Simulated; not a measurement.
Geometry optimisation, DFT PBE, scalar-relativistic, plane waves, PAW.

Input:

```yaml
crystal:
  lattice:
    - [15.69, 0.0, 0.0]
    - [0.0, 15.69, 0.0]
    - [0.0, 0.0, 17.23]
  atoms:
    - { symbol: K, position: [0.0, 0.0, 0.0580383] }
    - { symbol: K, position: [0.3333333, 0.0, 0.0580383] }
    - { symbol: K, position: [0.6666667, 0.0, 0.0580383] }
    - { symbol: K, position: [0.0, 0.3333333, 0.0580383] }
    - { symbol: K, position: [0.3333333, 0.3333333, 0.0580383] }
    - { symbol: K, position: [0.6666667, 0.3333333, 0.0580383] }
    - { symbol: K, position: [0.0, 0.6666667, 0.0580383] }
    - { symbol: K, position: [0.3333333, 0.6666667, 0.0580383] }
    - { symbol: K, position: [0.6666667, 0.6666667, 0.0580383] }
    - { symbol: K, position: [0.1666667, 0.1666667, 0.2098085] }
    - { symbol: K, position: [0.5, 0.1666667, 0.2098085] }
    - { symbol: K, position: [0.8333333, 0.1666667, 0.2098085] }
    - { symbol: K, position: [0.1666667, 0.5, 0.2098085] }
    - { symbol: K, position: [0.5, 0.5, 0.2098085] }
    - { symbol: K, position: [0.8333333, 0.5, 0.2098085] }
    - { symbol: K, position: [0.1666667, 0.8333333, 0.2098085] }
    - { symbol: K, position: [0.5, 0.8333333, 0.2098085] }
    - { symbol: K, position: [0.8333333, 0.8333333, 0.2098085] }
    - { symbol: K, position: [0.0, 0.0, 0.3615786] }
    - { symbol: K, position: [0.3333333, 0.0, 0.3615786] }
    - { symbol: K, position: [0.6666667, 0.0, 0.3615786] }
    - { symbol: K, position: [0.0, 0.3333333, 0.3615786] }
    - { symbol: K, position: [0.3333333, 0.3333333, 0.3615786] }
    - { symbol: K, position: [0.6666667, 0.3333333, 0.3615786] }
    - { symbol: K, position: [0.0, 0.6666667, 0.3615786] }
    - { symbol: K, position: [0.3333333, 0.6666667, 0.3615786] }
    - { symbol: K, position: [0.6666667, 0.6666667, 0.3615786] }
    - { symbol: P, position: [0.0025982, 0.175528, 0.4776553] }
basis:
  ecutwfc: 420.0
kpoints:
  mp_grid: { grid: [1, 1, 1] }
hamiltonian:
  xc: pbe
scf:
  occupations: { method: fermi_dirac, width: 0.05 }
  lower_state_search: "off"
relax:
  f_tol: 0.08
  max_steps: 25
  adjacent_minimum: "off"
  constraints: [{ sites: [0, 1, 2, 3, 4, 5, 6, 7, 8] }]
```

Launched with:

```bash
$ dft run input.yaml --threads 4 --pin off --max-ram 10240MiB --backend cpu --events-out ev --progress --plain --runs-dir out
```

**Question.** Where does it end, and by what steps?

**Answer.** It converged. The threshold is loose, so the end isn't yet a minimum. The force dipped under the threshold on the way, but the program's further checks kept it going. Limits of this set-up: coarse k mesh, thin slab, slab without dipole correction. After 14 steps the energy has fallen by 1.374 eV; P28 moved furthest, 2.19 Å. Joined: K10–P28, K12–P28.

| step | energy less start (eV) | largest force component (eV/Å) | accepted |
| --- | --- | --- | --- |
| 0 | 0.0000 | 0.705 | yes |
| 1 | -0.0930 | 0.648 | yes |
| 2 | -0.2555 | 0.454 | yes |
| 3 | -0.3608 | 0.322 | yes |
| 4 | -0.4832 | 0.364 | yes |
| 5 | -0.6275 | 0.450 | yes |
| 6 | -0.7876 | 0.523 | yes |
| 7 | -0.9577 | 0.558 | yes |
| 8 | -1.1168 | 0.510 | yes |
| 9 | -1.2483 | 0.334 | yes |
| 10 | -1.3171 | 0.077 | yes |
| 11 | -1.3171 | 0.077 | yes |
| 12 | -1.3502 | 0.122 | yes |
| 13 | -1.3743 | 0.047 | yes |
| 14 | -1.3743 | 0.047 | yes |

```xyz
28
Lattice="15.6900 0.0000 0.0000 0.0000 15.6900 0.0000 0.0000 0.0000 17.2300" Properties=species:S:1:pos:R:3
K 0.000 0.000 1.000
K 5.230 0.000 1.000
K 10.460 0.000 1.000
K 0.000 5.230 1.000
K 5.230 5.230 1.000
K 10.460 5.230 1.000
K 0.000 10.460 1.000
K 5.230 10.460 1.000
K 10.460 10.460 1.000
K 2.335 2.618 3.863
K 7.833 2.617 3.595
K 13.519 2.621 4.034
K 2.543 7.814 3.623
K 7.820 7.881 3.757
K 13.132 7.803 3.648
K 2.555 13.103 3.613
K 7.824 13.034 3.751
K 13.123 13.115 3.638
K 0.037 -0.233 6.917
K 5.278 0.003 6.328
K 10.310 -0.019 6.320
K 0.033 5.504 6.923
K 5.262 5.221 6.324
K 10.314 5.249 6.318
K -0.007 10.468 6.302
K 4.986 10.459 6.416
K 10.682 10.458 6.392
P 0.175 2.636 6.045
```

The run took 2.4 min on 4 threads of Arm Neoverse V1, on a shared host, peak memory 2.6 GiB.
